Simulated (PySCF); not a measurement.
Structure problem from calculated spectra and properties.

Formula: CH11NSi3.

* Polarisability: 107.6 au [wB97X-D/def2-SVPD]
* Triplet: lowest triplet excitation (Tamm–Dancoff): 5.59 eV [TDA wB97X-D/def2-SVPD]
* 13C NMR: chemical shifts (computed TMS as zero) by class: -16.5 (1 C) ppm [GIAO B97-2/pcSseg-2]
* NMR, other nuclei: isotropic shieldings of nuclei other than C and H, by class: 262 (1 N), 397 (1 Si), 409 (1 Si), 414 (1 Si) ppm [GIAO B97-2/pcSseg-2]
* Valence photoelectron: vertical ionisation energy: 9.27 eV [ΔSCF wB97X-D/def2-SVPD]
* Rotational structure: rotational constants A, B, C: 5.631, 0.876, 0.800 GHz [PBE0-D3(BJ)/def2-SVP]
* XPS: Si2p3/2 106.1, Si2p3/2 106.5, Si2p3/2 106.6, C1s 289.9, N1s 404.6, Si1s 1845.9, Si1s 1846.3, Si1s 1846.3 eV [ΔSCF SCAN, pcX-2 on the ionised atom, pcseg-1 elsewhere, spin-free X2C, 2p3/2 from a spin–orbit splitting computed afterwards within the 2p shell]
* Dipole: 1.97 D [wB97X-D/def2-SVPD]

Electronic properties: PySCF, gas phase, density fitting. Levels stand in brackets. Isolated species at its PBE0-D3(BJ)/def2-SVP geometry (one conformer only). NMR values are class means; diastereotopic atoms form classes of their own.

**Question.** What is the compound? Reason from the data.

**Answer.** Numbering: `[NH2:1][SiH2:2][SiH2:3][CH2:4][SiH3:5]`. Its formula, CH11NSi3, gives 0 degrees of unsaturation, so no ring and no π bond. The one carbon: sp3 carbon bound to silicon [C4] (-16.5 ppm). The other shieldings belong to: 262 ppm, silicon-bound nitrogen [N1]; 397 ppm, SiH2 silicon [Si2]; 409 ppm, SiH3 silicon [Si5]; 414 ppm, SiH2 silicon [Si3]. The core levels belong to: Si2p3/2 106.1 eV, SiH2 silicon [Si3]; Si2p3/2 106.5 eV, SiH2 silicon [Si2]; Si2p3/2 106.6 eV, SiH3 silicon [Si5]; C1s 289.9 eV, sp3 carbon bound to silicon [C4]; N1s 404.6 eV, silicon-bound nitrogen [N1]; Si1s 1845.9 eV, SiH2 silicon [Si3]; Si1s 1846.3 eV, SiH2 silicon [Si2]; Si1s 1846.3 eV, SiH3 silicon [Si5]. The first electron is taken from the HOMO, whose largest Löwdin shares are 0.33 on the silicon-bound nitrogen, 0.21 on an SiH2 silicon, 0.15 on an SiH2 silicon and 0.11 on an Si–H hydrogen. The optimised geometry has point group C1 and is an asymmetric top. Structure: `[SiH2](C[SiH3])[SiH2]N`. Computed isomers that give other values at the same levels: `N[Si@@H]([SiH3])C[SiH3]` (rotational constant A: 2.809 GHz; this holds for the one conformer computed). The assignments are read from this structure; whether some other isomer fits the data as well wasn't checked.

The values belong to the conformer `[NH2:1][SiH2:2][SiH2:3][CH2:4][SiH3:5]`: N1–Si2–Si3–C4 -49°, Si2–Si3–C4–Si5 -178°, H–N1–Si2–Si3 -168°, H–N1–Si2–Si3 54°.

Timing: 5 timed runs behind this (inputs of 16 atoms) needed 48 s to 1.9 min of wall time each (median 62 s), on one thread of Intel Xeon Platinum 8375C (where recorded). For example: B97-2/pcSseg-2 NMR shielding, 62 s; PBE0-D3(BJ)/def2-SVP geometry optimisation (2 runs), 58 s to 1.9 min each; TDDFT wB97X-D/def2-SVPD, 87 s. The times give a sense of scale, and aren't a controlled comparison. Some hosts were shared with other jobs.
